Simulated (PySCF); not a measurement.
**TlAt and its ions**

PBE0; basis Tl def2-SVP with ECP60, At def2-SVP with ECP60; scalar-relativistic core potentials; PySCF 2.14. Neutral (UKS): singlet (closed shell), Re = 2.944 Å, ωe = 126 cm⁻¹, De = 3.35 eV, HOMO -6.54 eV, LUMO -1.91 eV.

TlAt⁺ (UKS): doublet (π ↑), Re = 3.441 Å, ωe = 62.1 cm⁻¹. The energies at the minima are -435.08949 hartree for TlAt and -434.78576 for TlAt⁺.

Task: Work out the adiabatic ionisation energy, without and with harmonic zero-point energies (1 hartree = 27.2114 eV, 1 eV = 8065.5 cm⁻¹), and the change of the bond length.

Result: At PBE0: 0.30373 hartree = 8.265 eV between the minima; the zero-point term (62.1 − 126.0)/2 cm⁻¹ = -0.004 eV makes it 8.261 eV. Re changes by +49.7 pm against the neutral. Minus the HOMO energy is 6.54 eV, -1.72 eV from the value between the minima; self-interaction puts the Kohn–Sham level too high, less so with exact exchange. The electron leaves a π orbital, and the ion is left as a loose complex of an ion and an atom.

These are scalar-relativistic numbers at best; spin–orbit coupling would shift them, the dissociation energy most. States were picked by a PBE0 search and need not be the measured ground states.
